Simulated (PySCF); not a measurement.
## One molecule, a ladder of functionals, a line

Molecule: `[C]([Al]([C]#C)[F])#C`, C$_{4}$H$_{2}$AlF.

Structure with atom numbers: `[CH:1]#[C:2][Al:3]([F:4])[C:5]#[CH:6]`. Hydrogens are named by the atom that carries them.

GIAO shieldings (ppm, equivalent atoms averaged) in PySCF 2.14.0 with density-fitted response routines on the PBE0-D3(BJ)/def2-SVP geometry, basis pcSseg-2, gas phase, non-relativistic:

| functional | exact exchange (%) | σ(C2/C5) | σ(Al3) | σ(F4) |
| --- | --- | --- | --- | --- |
| BLYP | 0 | 86.0 | 430.0 | 311.7 |
| BP86 | 0 | 89.3 | 434.2 | 313.0 |
| PBE | 0 | 88.9 | 433.3 | 311.7 |
| B3LYP | 20 | 88.2 | 440.2 | 329.5 |
| PBE0 | 25 | 91.8 | 447.0 | 334.4 |
| mPW1PW91 | 25 | 91.5 | 448.3 | 336.0 |
| HF | 100 | 99.8 | 482.4 | 373.8 |

(1) Fit each shielding as a line in the percentage of exact exchange.

(2) What does the line predict for BHandHLYP (50 %), and what does the run give?

Results:

(1) σ(C2/C5) = 87.9 + 0.12 x (rms 1.3 ppm); σ(Al3) = 432.9 + 0.50 x (rms 2.0 ppm); σ(F4) = 315.1 + 0.62 x (rms 3.5 ppm). The functionals also differ in their semilocal parts, which the line can't hold; Hartree–Fock has no correlation at all.

(2) σ(C2/C5): 93.9 predicted, 91.9 computed; σ(Al3): 457.9 predicted, 455.0 computed; σ(F4): 346.1 predicted, 349.1 computed ppm.

Time and hardware: 8 timed runs behind this (inputs of 8 atoms) took 11 to 26 s of wall time each (median 18 s), on one thread of Arm Neoverse V2. For example: HF/pcSseg-2 NMR shielding, 11 s; mPW1PW91/pcSseg-2 NMR shielding, 18 s; BP86/pcSseg-2 NMR shielding, 23 s; PBE/pcSseg-2 NMR shielding, 26 s. This isn't a like-for-like benchmark. The hosts were shared with other jobs.
